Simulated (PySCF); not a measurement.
**Spinor energies of Am⁷⁷⁺ (americium, charge +77)**

Start: [Ar]. Calculated with PySCF 2.14 in an uncontracted even-tempered set (17 s from 11 bohr⁻², ratio 2.6; 15 p from 14 bohr⁻², ratio 2.6; 5 d from 14 bohr⁻², ratio 2.8; 3 f from 210 bohr⁻², ratio 2.8): generalised Hartree-Fock with the X2C-1e Hamiltonian and a Gaussian nucleus; spin-orbit coupling (SO) screened by Boettger's factors.

```json
{"spinor shell": "1s1/2", "electrons": "2", "ε, screened SO (eV)": "-132579.7", "weight of nominal j (screened SO)": "1.000", "rms radius, screened SO (bohr)": "0.0145"}
{"spinor shell": "2s1/2", "electrons": "2", "ε, screened SO (eV)": "-30631.0", "weight of nominal j (screened SO)": "1.000", "rms radius, screened SO (bohr)": "0.0584"}
{"spinor shell": "2p1/2", "electrons": "2", "ε, screened SO (eV)": "-29836.3", "weight of nominal j (screened SO)": "1.000", "rms radius, screened SO (bohr)": "0.0487"}
{"spinor shell": "2p3/2", "electrons": "4", "ε, screened SO (eV)": "-25273.3", "weight of nominal j (screened SO)": "1.000", "rms radius, screened SO (bohr)": "0.0583"}
{"spinor shell": "3s1/2", "electrons": "2", "ε, screened SO (eV)": "-12035.8", "weight of nominal j (screened SO)": "1.000", "rms radius, screened SO (bohr)": "0.142"}
{"spinor shell": "3p1/2", "electrons": "2", "ε, screened SO (eV)": "-11711.6", "weight of nominal j (screened SO)": "1.000", "rms radius, screened SO (bohr)": "0.134"}
{"spinor shell": "3p3/2", "electrons": "4", "ε, screened SO (eV)": "-10495.5", "weight of nominal j (screened SO)": "1.000", "rms radius, screened SO (bohr)": "0.151"}
```

| quantity | screened SO |
| --- | --- |
| E (hartree) | -23044.43528 |
| M_J | 0 |
| ⟨J²⟩ | 0.000 |
| ⟨L²⟩ | 0.182 |
| ⟨S²⟩ | 0.182 |

Breit and QED terms are absent; they matter most for the inner s and p1/2 levels.

Densities and radii are taken from the X2C orbitals without a picture-change correction, which distorts them close to the nucleus.
